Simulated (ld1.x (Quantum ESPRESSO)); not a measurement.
**Plane-wave convergence, TM potential for titanium**

ld1.x (Quantum ESPRESSO) 7.5 input, shortened:

```
&input
   title='Ti', zed=22., rel=1, dft='PBESOL', iswitch=3,
   config='[Ar] 3d2 4s1 4p0'
 /
 &inputp
   pseudotype=2, tm=.true., lloc=1,
   nlcc=.true., new_core_ps=.true., rcore=0.55
 /
3
3S  1  0   2.00   0.00  1.05  1.05  0.0
3D  3  2   2.00   0.00  2.55  2.55  0.0
3P  2  1   6.00   0.00  1.50  1.50  0.0
 &test
   configts(1)='3s2 3p6 3d2 4s1 4p0'
 /
```

Occupied shells without a wave of their own: 4s. They enter only through the test configuration that unscreens the potential, and ld1.x also counts them in the model core charge.

The pseudo-atom Hamiltonian at the reference potential is diagonalised in spherical Bessel functions j_l(qr) that vanish at 20 bohr, with q² up to the cutoff. All-electron valence levels (Ry): 3s -5.1262, 4s -0.7607, 3d -0.8368, 3p -3.3864, 4p -0.4838.

Question: How do the lowest levels (Ry) of each channel move with the cutoff, and are there ghosts?

Answer:

```json
{"cutoff (Ry)": "8", "s #1": "-4.6384", "s #2": "-0.7127", "d #1": "-0.3122", "d #2": "-0.1038", "p #1": "-2.2162", "p #2": "-0.3761", "p #3": "-0.1231", "f #1": "-0.0630", "f #2": "0.0320", "Σ f·Δε (mRy)": "9101.1"}
{"cutoff (Ry)": "18", "s #1": "-4.7299", "s #2": "-0.7259", "d #1": "-0.6042", "d #2": "-0.1593", "p #1": "-3.1674", "p #2": "-0.4612", "p #3": "-0.1455", "f #1": "-0.0630", "f #2": "0.0319", "Σ f·Δε (mRy)": "2613.1"}
{"cutoff (Ry)": "30", "s #1": "-4.9506", "s #2": "-0.7462", "d #1": "-0.8151", "d #2": "-0.1779", "p #1": "-3.3696", "p #2": "-0.4831", "p #3": "-0.1510", "f #1": "-0.0630", "f #2": "0.0319", "Σ f·Δε (mRy)": "516.7"}
{"cutoff (Ry)": "50", "s #1": "-5.1051", "s #2": "-0.7646", "d #1": "-0.8366", "d #2": "-0.1794", "p #1": "-3.3861", "p #2": "-0.4857", "p #3": "-0.1517", "f #1": "-0.0630", "f #2": "0.0319", "Σ f·Δε (mRy)": "47.3"}
{"cutoff (Ry)": "70", "s #1": "-5.1096", "s #2": "-0.7653", "d #1": "-0.8367", "d #2": "-0.1794", "p #1": "-3.3862", "p #2": "-0.4857", "p #3": "-0.1517", "f #1": "-0.0630", "f #2": "0.0319", "Σ f·Δε (mRy)": "36.5"}
{"cutoff (Ry)": "110", "s #1": "-5.1221", "s #2": "-0.7669", "d #1": "-0.8368", "d #2": "-0.1794", "p #1": "-3.3864", "p #2": "-0.4858", "p #3": "-0.1517", "f #1": "-0.0630", "f #2": "0.0319", "Σ f·Δε (mRy)": "8.8"}
{"cutoff (Ry)": "160", "s #1": "-5.1255", "s #2": "-0.7674", "d #1": "-0.8368", "d #2": "-0.1794", "p #1": "-3.3864", "p #2": "-0.4858", "p #3": "-0.1517", "f #1": "-0.0630", "f #2": "0.0319", "Σ f·Δε (mRy)": "1.4"}
{"cutoff (Ry)": "260", "s #1": "-5.1262", "s #2": "-0.7675", "d #1": "-0.8368", "d #2": "-0.1794", "p #1": "-3.3864", "p #2": "-0.4858", "p #3": "-0.1517", "f #1": "-0.0630", "f #2": "0.0319", "Σ f·Δε (mRy)": "0.1"}
{"cutoff (Ry)": "400", "s #1": "-5.1262", "s #2": "-0.7675", "d #1": "-0.8368", "d #2": "-0.1794", "p #1": "-3.3864", "p #2": "-0.4858", "p #3": "-0.1517", "f #1": "-0.0630", "f #2": "0.0319", "Σ f·Δε (mRy)": "0.0"}
```

Result: no extra level below or beside the all-electron valence levels (s, d, p, f tested); 10 mRy is reached at 110 Ry and 1 mRy at 200 Ry.

ld1.x takes every shell without a wave as core, so the model core holds the 4s electrons as well and exchange and correlation see them twice. This cancels in the reference configuration, but the file is broken for other ones, and its errors say nothing about a proper core correction. Its largest configuration-test error is -374 meV.

The run behind this took 1.5 s of wall time on one thread (processor not recorded).
